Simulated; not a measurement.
Reactions of Cl₃H₃OSi₂ (`O[SiH](Cl)[SiH](Cl)Cl`).

Program: an electronic-structure code. Geometries: PBE0-D4/def2-TZVP. ΔE: electronic, gas phase. CBS: MP2 limit from def2 TZ/QZ plus the TZ coupled-cluster correction, frozen cores. This one scheme is used for every species, atoms too. DFT in def2-TZVPP. Open shells (•) are unrestricted, without spin–orbit coupling. Spin–orbit coupling would lower the free atoms: a little for Cl, O, Si. def2 core potentials past Kr. For Ge, I, In outer-core shells are correlated without core-valence functions, so the limit isn't a true one: a few kJ/mol of doubt a bond, and 10 to 20 or more in all where bonds break to atoms. Scalar relativity is left out up to krypton. One conformer a species, not always the lowest.

| reaction | CCSD(T)/CBS(def2) (kJ/mol) |
| --- | --- |
| `O[SiH](Cl)[SiH](Cl)Cl` + `[SH][GeH2][Cl]` → `O[SiH](Cl)[S][GeH2][Cl]` + `Cl[SiH2]Cl` | ? |
| `O[SiH](Cl)[SiH](Cl)Cl` + H₂ → `O[SiH2][SiH](Cl)Cl` + HCl | 89 |
| `O[SiH](Cl)[SiH](Cl)Cl` + H₂O → `O[SiH](O)[SiH](Cl)Cl` + HCl | 1 |
| `O[SiH](Cl)[SiH](Cl)Cl` + `O[SiH](O)O` → `O[SiH](O)O[SiH](O)Cl` + `Cl[SiH2]Cl` | -146 |
| `O[SiH](Cl)[SiH](Cl)Cl` + `[OH][GeH2][CH2]Cl` → `[OH][GeH2][CH2][SiH](O)Cl` + `Cl[SiH](Cl)Cl` | -210 |
| `O[SiH](Cl)[SiH](Cl)Cl` + H₂ → `Cl[SiH2][SiH](Cl)Cl` + H₂O | 78 |
| `O[SiH](Cl)[SiH](Cl)Cl` + H–F → `O[SiH](F)[SiH](Cl)Cl` + HCl | -38 |
| `O[SiH](Cl)[SiH](Cl)Cl` → `O[SiH](Cl)Cl` + `[SiH]Cl` | ? |
| `O[SiH](Cl)[SiH](Cl)Cl` → 3 Cl• + 3 H• + O• + 2 Si• | 3031 |
| `O[SiH](Cl)[SiH](Cl)Cl` + `[F][InH][I]` → `O[SiH](F)[SiH](Cl)Cl` + `[Cl][InH][I]` | ? |

**Question.** Fill in the missing values. (Estimate.)

**Answer.** The calculation gave: `O[SiH](Cl)[SiH](Cl)Cl` + `[SH][GeH2][Cl]` → `O[SiH](Cl)[S][GeH2][Cl]` + `Cl[SiH2]Cl`: -82.7 kJ/mol; `O[SiH](Cl)[SiH](Cl)Cl` → `O[SiH](Cl)Cl` + `[SiH]Cl`: +178.9 kJ/mol; `O[SiH](Cl)[SiH](Cl)Cl` + `[F][InH][I]` → `O[SiH](F)[SiH](Cl)Cl` + `[Cl][InH][I]`: -96.7 kJ/mol.

Largest T1 diagnostic: 0.014, for `[F][InH][I]`.

Wall-clock times of runs on species here (2 to 13 atoms): PBE0-D4/def2-TZVPP single point (21 runs), 0.05 to 8.5 s each on 2 to 4 threads, plus one NVIDIA H100 GPU for 5 of the runs; PBE0-D4/def2-TZVP vibrational analysis (14 runs), 0.15 s to 2.4 min each on 2 to 4 threads. They ran on various AMD EPYC, Arm Neoverse and Intel Xeon processors (where recorded). Some hosts and some GPUs were shared, so the times are rough. The program was a development build.
